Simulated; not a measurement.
All-electron atom: the actinium ion Ac4+ in [Hg] 6p3 6d2 (not the ground configuration). Method: Dirac Kohn-Sham, HCTH/407, spin-unpolarised, spherical densities, finite nucleus; open shells fill j = l - 1/2 first; Fermi nuclear charge, rms radius 5.6697 fm; computed with a radial shooting solver on a logarithmic mesh with Libxc functionals.

Unscreened Slater integrals over Kohn-Sham orbitals (cm^-1). Large and small components are both included. Empty in this configuration: 6d5/2.

integral          value
F0(6d3/2,6d3/2)   81311
F2(6d3/2,6d3/2)   44356
F0(6d3/2,6p3/2)   90137
F2(6d3/2,6p3/2)   46403
G1(6d3/2,6p3/2)   53712
G3(6d3/2,6p3/2)   34177
F0(6d3/2,6p1/2)   92783
G1(6d3/2,6p1/2)   44803
F0(6d3/2,6s1/2)   94964
G2(6d3/2,6s1/2)   28055
F0(6d3/2,6d5/2)   80224
F2(6d3/2,6d5/2)   43723
G2(6d3/2,6d5/2)   43643
G4(6d3/2,6d5/2)   29789
F0(6p3/2,6p3/2)  104370
F2(6p3/2,6p3/2)   57636
F0(6p3/2,6p1/2)  109280
G2(6p3/2,6p1/2)   57633
F0(6p3/2,6s1/2)  113450
G1(6p3/2,6s1/2)   69210
F0(6p3/2,6d5/2)   88510
F2(6p3/2,6d5/2)   44841
G1(6p3/2,6d5/2)   50210
G3(6p3/2,6d5/2)   32056
F0(6p1/2,6p1/2)  115370
F0(6p1/2,6s1/2)  120670
G1(6p1/2,6s1/2)   83137
F0(6p1/2,6d5/2)   90961
G3(6p1/2,6d5/2)   26500
F0(6s1/2,6s1/2)  127070
F0(6s1/2,6d5/2)   92982
G2(6s1/2,6d5/2)   24906
F0(6d5/2,6d5/2)   79196
F2(6d5/2,6d5/2)   43198
F4(6d5/2,6d5/2)   29482

Time and hardware: the calculation behind this took 0.25 s on one thread (processor not recorded).
